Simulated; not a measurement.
Reactions of BGaH₅NO (`OB[NH][GaH2]`).

Gas-phase electronic energies from the program, PBE0-D4/def2-TZVP geometries. CCSD(T)/CBS is the MP2 limit (def2-TZVPP, def2-QZVPP) plus CCSD(T) − MP2 in def2-TZVPP, frozen cores. This one scheme is used for every species, atoms too. Functionals use def2-TZVPP. No spin–orbit coupling; open shells (•) take unrestricted orbitals. Spin–orbit coupling would lower the free atoms: a little for B, O; clearly for Ga. def2 core potentials past Kr. For Ga, I, In outer-core shells are correlated without core-valence functions, so the limit isn't a true one: a few kJ/mol of doubt a bond, and 10 to 20 or more in all where bonds break to atoms. Scalar relativity is left out up to krypton. Each species was taken in one conformer, which may not be the lowest. Close contacts that the SMILES don't draw, and that count in the energies: Ga···O 2.21 Å in `OB[NH][GaH2]`; Ga···S 2.62 Å in `S[CH2][GaH2]`.

| reaction | PBE0-D4 (kJ/mol) | PBE-D4 (kJ/mol) | HF/CBS(def2) (kJ/mol) |
| --- | --- | --- | --- |
| `OB[NH][GaH2]` + `C=[C]([SiH3])[InH2]` → `C=[C]([GaH2])[InH2]` + `OBN[SiH3]` | 2 | 1 | -11 |
| `OB[NH][GaH2]` → B• + Ga• + 5 H• + N• + O• | 3087 | 3142 | 2234 |
| `OB[NH][GaH2]` + `F[SiH]([SiH3])Cl` → `OB[Si](F)([SiH3])Cl` + `[NH2][GaH2]` | 115 | 105 | 133 |
| `OB[NH][GaH2]` + `BSC=C` → `C=CSBO` + `B[NH][GaH2]` | 6 | 2 | 3 |
| `OB[NH][GaH2]` + NH₃ → `[NH2][GaH2]` + `NBO` | -18 | -22 | -22 |
| `OB[NH][GaH2]` + H₂ → `B[NH][GaH2]` + H₂O | 91 | 91 | 78 |
| `OB[NH][GaH2]` + `CC(=N)S` → `CC(=N)SBO` + `[NH2][GaH2]` | 30 | 21 | 45 |
| `OB[NH][GaH2]` + CH₃SH → `S[CH2][GaH2]` + `NBO` | 30 | 23 | 57 |
| `OB[NH][GaH2]` + HI → `[GaH2][I]` + `NBO` | -112 | -111 | -124 |
| `OB[NH][GaH2]` + `F[SiH2]N[SiH3]` → `F[SiH2][N]([SiH3])[GaH2]` + `NBO` | -27 | -30 | -22 |

(1) Give the CCSD(T)/CBS values in the same order. (Estimate.)

Largest T1 diagnostic: 0.014, for `[NH2][GaH2]`.

Results:

(1) Computed: 0, 3110, 121, 7, -14, 89, 33, 37, -102, -26 kJ/mol.

Wall-clock times of runs on species here (2 to 12 atoms): PBE-D4/def2-TZVPP single point (22 runs), 0.1 to 9.6 s each on 2 to 4 threads, plus one NVIDIA H100 GPU for one of the runs; PBE0-D4/def2-TZVP vibrational analysis (18 runs), 0.15 s to 6.4 min each on 2 to 4 threads, plus one NVIDIA H100 GPU for one of the runs. They ran on various AMD EPYC, Arm Neoverse and Intel Xeon processors (where recorded). Some hosts and some GPUs were shared with other jobs. The program was a development build.
